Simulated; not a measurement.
Someone proposes this structure and relaxes it. H2Sb (intended: SMILES [SbH2]), every atom displaced at random, sigma 0.30 A.

```xyz
3

Sb    -0.3707     1.4512    -0.2092
H     -1.3286    -0.8470     0.1103
H      1.6993    -0.6042     0.0989
```
Charge 0, spin multiplicity 2.

### Question
Where does a relaxation with frozen-core CCSD(T)/def2-TZVP with def2 ECPs, unrestricted as run take it?

### Answer
After 9 energy evaluations the energy has fallen by 91.7 kcal/mol and the intended bonds are there. Against the start: Newly counted as bonds: Sb1–H2 (2.51 → 1.71 Å), Sb1–H3 (2.93 → 1.71 Å). The end point (C2v): minimum.

Final geometry:
Bond lengths (Å): Sb1–H2 1.705, Sb1–H3 1.705; angles (°): H2–Sb1–H3 90.4.

At the end point <S²> of the reference = 0.77. Frozen orbitals beyond the core potentials: 4. Spin–orbit coupling is left out, which matters for heavy atoms. Bonds are judged by distance (1.2 times the sum of covalent radii, 1.32 for bridging hydrogen, 1.5 where pieces are held stiffly; atoms across a flat four-ring of two O, N, S or halogen bridges, and doubly bridged s-block atoms, are not joined).
